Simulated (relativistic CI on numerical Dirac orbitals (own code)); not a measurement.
What each ingredient does to the levels of Lr⁶⁸⁺

Base calculation: Dirac-Coulomb-Breit CI, orbitals from a KLI potential per configuration, QED by a radiative potential, unscaled Slater integrals.

Configurations in the expansion (outside the closed core [Ar] 3d10): 4s²4p⁵, 4s²4p⁴4d, 4s4p⁶, 4s²4p⁴4f, 4s4p⁵4d, 4s4p⁵4f, 4s²4p³4d4f, 4s4p⁴4d², 4p⁶4d, 4p⁶4f, 4s4p⁴4f², 4s²4p⁴5s, 4p⁵4d4f, 4s²4p³4f5s, 4s²4p⁴5p, 4s4p⁴4d5s, 4p⁶5s, 4s²4p⁴5d, 4s4p⁵5s, 4s²4p⁴5f, 4s²4p⁴5g, 4s4p⁵5p, 4p⁵4f5s, 4s4p⁵5d, 4s²4p⁴6s, 4s4p⁵5f, 4s²4p⁴6p, 4s²4p³4d², 4s²4p²4d³, 4s²4p²4d²4f, 4s4p³4d³, 4s4p³4d²4f, 4s²4p²4d²5s, 4p⁵4d², 4p⁴4d³, 4p⁴4d²4f, 4p⁴4d²5s, 4p⁵4d5s, 4p⁴4d4f5s, 4p⁴4d5s², 4s²4p³5s², 4s²4p²4d5s², 4s²4p²4f5s², 4s4p³4d5s², 4s4p³4f5s². Double excitations out of closed p, d and f shells are left out; levels of such configurations are missing from the list, as are those of other unlisted configurations, and high levels can miss mixing partners. These lack a partner that the ground configuration has and come out too high: 4s²4p⁴5p, 4s²4p⁴5d, 4s4p⁵5s, 4s²4p⁴5f, 4s²4p⁴5g.

The lowest level and the first level of each name with at least 55 % of one term (blank where a level has no safe partner in the second run):

```tsv
Level	Base (eV)	Shift (eV)
4s²4p⁵ ²P°3/2	0.000	0.000
4s²4p⁴4d ²D3/2	279.285	-0.672
4s²4p⁴4d ⁴F9/2	369.930	+0.945
4s²4p⁴4d ²P1/2	377.349	+0.402
4s²4p⁴4d ²D5/2	391.149	-1.061
4s²4p⁵ ²P°1/2	571.071	+0.453
4s²4p⁴4f ⁴G°11/2	713.534	+0.665
4s²4p⁴4f ²F°7/2	723.085	-0.539
4s4p⁶ ²S1/2	768.960	+2.338
4s²4p⁴4d ⁴D1/2	820.472	+2.507
4s²4p⁴4d ²G7/2	834.887	+1.039
```

At this charge energies of transitions that change n are usually good to better than 1 %, and those within a shell (Δn = 0) to a few per cent.

Question: One thing was changed in a second run, which moved the levels as shown. Which?
A. QED terms removed
B. configuration mixing switched off
C. valence Slater integrals scaled by 0.9
D. one mean potential for all configurations
E. Breit term removed

Answer: C. Valence Slater integrals scaled by 0.9. Scaling acts on the splittings between terms and on the mixing, and leaves the fine structure of pure LS terms nearly alone; in jj coupling it moves the levels of one term differently.

LS names give the leading component of a level, which can be under half, so a name can repeat, a term be missing and a line seem to break the LS rules.

Of two timed runs behind this, the shorter took 25 s of wall time and the longer 26 s, on one thread of Intel Xeon Platinum 8259CL (Skylake/Cascade Lake). The hosts were shared, so the times are rough.
